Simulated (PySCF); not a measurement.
Order these species by their calculated properties.

Each SMILES stands for a single optimised conformer of the isolated species, non-relativistic unless stated. Electronic properties by PySCF.

Dipoles, sizes and rotational constants follow the conformer. The torsions of the flexible species, by atom-mapped SMILES:
- `[CH3:1][SiH2:2][C:3]1=[C:4]([CH3:5])[CH2:6][CH2:7]1`: C1–Si2–C3–C4 164°
- `[CH2:1]=[C:2]1[SiH2:3][C@H:4]1[CH:5]=[O:6]`: Si3–C4–C5–O6 -123°
- `[CH3:1][C@@H:2]([F:3])[SiH2:4][CH:5]=[O:6]`: C1–C2–Si4–C5 63°, C2–Si4–C5–O6 -6°
- `[F:1][CH2:2][CH2:3][CH:4]1[CH2:5][O:6][CH2:7]1`: F1–C2–C3–C4 65°, C2–C3–C4–C5 177°
- `[O:1]=[C:2]([OH:3])[C:4]#[C:5][SiH2:6][CH2:7][N:8]([SiH3:9])[SiH3:10]`: C5–Si6–C7–N8 -174°, Si6–C7–N8–Si9 -83°, H–O3–C2–O1 0°
- `[CH3:1][CH2:2][CH2:3][C@:4]1([F:5])[SiH2:6][Si@H:7]([F:8])[SiH2:9]1`: C1–C2–C3–C4 178°, C2–C3–C4–F5 62°
- `[CH3:1][NH:2][C:3]([CH3:4])([CH3:5])[SiH2:6][SiH2:7][F:8]`: C1–N2–C3–C4 -51°, N2–C3–Si6–Si7 35°, C3–Si6–Si7–F8 167°
- `[CH3:1][NH:2][C:3]1([Si@@H:4]([F:5])[NH:6][SiH3:7])[CH2:8][CH2:9]1`: C1–N2–C3–Si4 -58°, N2–C3–Si4–F5 -160°, C3–Si4–N6–Si7 -170°
- `[CH3:1][NH:2][CH2:3][C@@H:4]([SiH3:5])[Si@H:6]([CH3:7])[F:8]`: C1–N2–C3–C4 85°, N2–C3–C4–Si5 35°, C3–C4–Si6–C7 53°
- `[O:1]=[C:2]([C:3]#[C:4][CH2:5][N:6]([SiH3:7])[SiH3:8])[SiH2:9][OH:10]`: C4–C5–N6–Si7 81°, O1–C2–Si9–O10 0°, H–O10–Si9–C2 0°

The conformers of `CC[C@@H](O[SiH3])[Si@@H](N)NC`, `C[SiH2]C[C@H](CF)[SiH2]N` and `C[Si](C)(C)OC[SiH](N)N` aren't listed.

Question: Rank by electronic spatial extent ⟨r²⟩ about the centre of nuclear charge, highest first (CAM-B3LYP/def2-SVPD at GFN2-xTB geometries).
A. `C[SiH2]C1=C(C)CC1`
B. `C[C@@H](F)[SiH2]C=O`
C. `O1CC(CCF)C1`
D. `C=C1[SiH2][C@H]1C=O`

Answer: A (1196 bohr²), C (919 bohr²), B (836 bohr²), D (775 bohr²).

Question: Rank by static isotropic polarisability, highest first (CAM-B3LYP/def2-SVPD at GFN2-xTB geometries).
A. `C[SiH2]C1=C(C)CC1`
B. `FCCC1COC1`
C. `[SiH2]1C([C@@H]1C=O)=C`
D. `C[C@@H](F)[SiH2]C=O`

Answer: A (97.0 au), C (80.1 au), D (66.8 au), B (62.2 au).

Question: Rank by lowest triplet excitation (Tamm–Dancoff), lowest first (TDA CAM-B3LYP/def2-SVPD at GFN2-xTB geometries).
A. `C(C1COC1)CF`
B. `C=C1[SiH2][C@H]1C=O`
C. `C[C@@H](F)[SiH2]C=O`
D. `C[SiH2]C1=C(C)CC1`

Answer: C (2.57 eV), B (3.75 eV), D (4.05 eV), A (6.62 eV).

Question: Rank by lowest singlet excitation, lowest first (TDDFT CAM-B3LYP/def2-SVPD at GFN2-xTB geometries).
A. `C=C1[SiH2][C@H]1C=O`
B. `C[C@@H](F)[SiH2]C=O`
C. `C[SiH2]C1=C(C)CC1`
D. `C(CC1COC1)F`

Answer: B (3.25 eV), A (4.31 eV), C (6.45 eV), D (6.94 eV).

Q: Give the two extremes of that set as wavelengths.

A: `C[C@@H](F)[SiH2]C=O`: 382 nm; `FCCC1COC1`: 179 nm.

Question: Rank by HOMO–LUMO gap, highest first (PBE0/pcSseg-1 at GFN2-xTB geometries).
A. `CC[C@@H](O[SiH3])[Si@@H](N)NC`
B. `CNC(C)(C)[SiH2][SiH2]F`
C. `C[Si](C)(C)OC[SiH](N)N`
D. `O=C(O)C#C[SiH2]CN([SiH3])[SiH3]`
E. `CCC[C@]1(F)[SiH2][Si@H](F)[SiH2]1`
F. `N[SiH2][C@H](C[SiH2]C)CF`
G. `F[Si@H](C1(NC)CC1)N[SiH3]`

Answer: F (7.98 eV), C (7.82 eV), A (6.84 eV), G (6.66 eV), B (6.29 eV), E (5.74 eV), D (5.17 eV).

Q: Give the two extremes of that set in kcal/mol.

A: `O=C(O)C#C[SiH2]CN([SiH3])[SiH3]`: 119 kcal/mol; `C[SiH2]C[C@H](CF)[SiH2]N`: 184 kcal/mol.

Question: Rank by dipole moment, lowest first (PBE0/pcSseg-1 at GFN2-xTB geometries).
A. `C(NC)[C@@H]([SiH3])[Si@H](C)F`
B. `O=C(C#CCN([SiH3])[SiH3])[SiH2]O`
C. `CCC[C@]1(F)[SiH2][Si@H](F)[SiH2]1`
D. `C(#C[SiH2]CN([SiH3])[SiH3])C(=O)O`
E. `CNC1([Si@@H](F)N[SiH3])CC1`

Answer: C (1.06 D), D (1.78 D), E (2.16 D), B (3.30 D), A (3.60 D).

Q: Give the two extremes of that set in atomic units.

A: `CCC[C@]1(F)[SiH2][Si@H](F)[SiH2]1`: 0.42 au; `CNC[C@@H]([SiH3])[Si@H](C)F`: 1.42 au.

Wall times: TDDFT CAM-B3LYP/def2-SVPD (4 runs, 12 to 19 atoms), 46 s to 1.8 min each; PBE0/pcSseg-1 NMR shielding (9 runs, 21 to 25 atoms), 49 s to 2 min each. They ran on one thread of various Arm Neoverse processors. This isn't a like-for-like benchmark. The hosts were shared with other jobs.
